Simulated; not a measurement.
Reactions of `C[Si](O)(S)BF`.

Isolated molecules relaxed with PBE0-D4/def2-TZVP; ΔE leaves out vibrations. CCSD(T)/CBS is the MP2 limit (def2-TZVPP, def2-QZVPP) plus CCSD(T) − MP2 in def2-TZVPP, frozen cores. This one scheme is used for every species. Each species was taken in one conformer, which may not be the lowest. Close contacts that the SMILES don't draw, and that count in the energies: S···Al 2.50 Å in `C[Si](O)([AlH2])S`.

**Question.** Order these by ΔE at CCSD(T)/CBS, lowest first. (Best estimate.)
A. `C[Si](O)(S)BF` + `N[SiH3]` → `FBN[SiH3]` + `C[SiH](O)S`
B. `C[Si](O)(S)BF` + `C[SiH3]` → `C[SiH](O)S` + `FBC[SiH3]`
C. `C[Si](O)(S)BF` + `[AlH2][SiH2][SiH3]` → `FB[SiH2][SiH3]` + `C[Si](O)([AlH2])S`
D. `C[Si](O)(S)BF` + `N[SiH2]O[SiH3]` → `N[SiH2]OBF` + `C[Si](O)([SiH3])S`

**Answer.** A (-168.4 kJ/mol), D (-77.1 kJ/mol), B (-56.0 kJ/mol), C (+0.6 kJ/mol).

Largest T1 diagnostic: 0.015, for `FB[SiH2][SiH3]`.

Wall-clock times of runs on species here: PBE0-D4/def2-TZVP vibrational analysis (9 runs), 15 s to 3.7 min each. They ran on 2 to 4 threads of various Arm Neoverse and Intel Xeon processors (where recorded). Some shared hosts; development build.
